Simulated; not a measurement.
Og, configuration [Rn] 5f14 6d10 7s2 7p6 (a chosen configuration; the ground configuration is not known).

Calculated with a radial shooting solver on a logarithmic mesh with Libxc functionals: scalar-relativistic Kohn-Sham, BLYP, spin-unpolarised, spherical densities, point nucleus.

Energy parts (eV):
total: -1482890.77
kinetic: 2155115.38
electron-nucleus: -4130120.98
Hartree: 512894.28
exchange-correlation: -20779.44

Orbitals (lengths in bohr, moments of r in powers of bohr; <r^-3> diverges for s and p1/2; r(max) is where P^2 peaks; r(90%) holds 90 % of the orbital's charge):
orbital,occ.,eigenvalue (eV),r(max),r(90%),<r>,<r^-3>
1s,2,-226082.1,0.004348,0.0168,0.008641,-
2s,2,-47424.75,0.03019,0.0583,0.03654,-
2p,6,-33522.83,0.02961,0.0640,0.03877,151700
3s,2,-12870.35,0.08896,0.143,0.09658,-
3p,6,-9202.742,0.1006,0.164,0.1093,40930
3d,10,-7336.329,0.08395,0.157,0.1015,3266
4s,2,-3790.676,0.1982,0.295,0.2063,-
4p,6,-2612.665,0.2291,0.344,0.2386,12170
4d,10,-1904.718,0.2325,0.363,0.2470,921.9
4f,14,-1277.786,0.1949,0.353,0.2331,216.2
5s,2,-1050.546,0.3929,0.567,0.4034,-
5p,6,-654.3630,0.4620,0.675,0.4782,3626
5d,10,-390.8434,0.5064,0.768,0.5354,247.5
6s,2,-226.2992,0.7603,1.11,0.7953,-
5f,14,-154.1655,0.5457,0.909,0.6115,45.62
6p,6,-111.5124,0.9353,1.41,1.001,841.2
6d,10,-35.7322,1.148,1.89,1.301,41.19
7s,2,-28.4642,1.599,2.52,1.770,-
7p,6,-6.9229,2.265,4.03,2.713,93.10

The highest occupied level is 7p at -6.923 eV. The density falls to 0.001 e/bohr^3 at r = 4.81 bohr.

Time and hardware: the calculation behind this took 0.22 s of wall time on one thread (processor not recorded).
